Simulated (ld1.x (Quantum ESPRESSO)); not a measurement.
**Building the RRKJ potential for Cf (Z = 98) (LDA (PZ), scalar-relativistic).**

californium, norm-conserving RRKJ (Kleinman–Bylander form), made with ld1.x (Quantum ESPRESSO) 7.5 (LDA (PZ), scalar-relativistic). Core [Xe] 4f14 5d10, reference 5f10 6s2 6p6 6d0.5 7s1.5 7p0. Waves: 6p (bound): rc 2.80 bohr; 6d (bound): rc 3.35 bohr; 5f (bound): rc 1.60 bohr; 6s (bound): rc 2.25 bohr. Local part: the s channel. Core correction: a·sin(br)/r model core inside 1.20 bohr.

Occupied shells without a wave of their own: 7s. They enter only through the test configuration that unscreens the potential, and ld1.x also counts them in the model core charge.

All-electron outer shells of the reference configuration (LDA (PZ), scalar-relativistic, ld1.x):

```json
{"shell": "5p", "level (eV)": "-262.06", "outermost node (bohr)": "0.37", "outermost maximum (bohr)": "0.63"}
{"shell": "5d", "level (eV)": "-126.34", "outermost node (bohr)": "0.39", "outermost maximum (bohr)": "0.71"}
{"shell": "6s", "level (eV)": "-56.41", "outermost node (bohr)": "0.69", "outermost maximum (bohr)": "1.18"}
{"shell": "6p", "level (eV)": "-24.21", "outermost node (bohr)": "0.79", "outermost maximum (bohr)": "1.44"}
{"shell": "7s", "level (eV)": "-4.18", "outermost node (bohr)": "1.56", "outermost maximum (bohr)": "3.25"}
{"shell": "5f", "level (eV)": "-4.09", "outermost node (bohr)": "0.38", "outermost maximum (bohr)": "0.87"}
{"shell": "7p", "level (eV)": "-1.00", "outermost node (bohr)": "2.05", "outermost maximum (bohr)": "5.09"}
{"shell": "6d", "level (eV)": "-0.93", "outermost node (bohr)": "0.95", "outermost maximum (bohr)": "2.44"}
```

Q: Does the generator finish with these settings?

A: Yes, a potential is produced.

Q: Tests: 5f10 6s2 6p6 6d0 7s2 7p0; 5f10 6s2 6p6 6d0 7s1 7p0; 5f10 6s2 6p6 6d0 7s0 7p0; 5f10 6s1 6p6 6d0 7s2 7p0; 5f10 6s2 6p6 6d0 7s0 7p2; 5f10 6s2 6p6 6d0 7s1 7p1; 5f10 6s2 6p6 6d0 7s0 7p1. Which has the largest error in its energy relative to the reference configuration, and how large is it?

A: 5f10 6s2 6p6 6d0 7s0 7p0, with -5250 meV (all-electron minus pseudo) on +17.84 eV.

A Bessel basis up to 400 Ry misses an occupied level by 0.03 Ry, so cutoffs and ghosts were not judged. The potential misses its own reference levels by up to 2.0 eV, so it is not fit for use. ld1.x takes every shell without a wave as core, so the model core holds the 7s electrons as well and exchange and correlation see them twice. This cancels in the reference configuration, but the file is broken for other ones, and its errors say nothing about a proper core correction.

The run behind this needed 3.3 s (wall time) on one thread (processor not recorded).
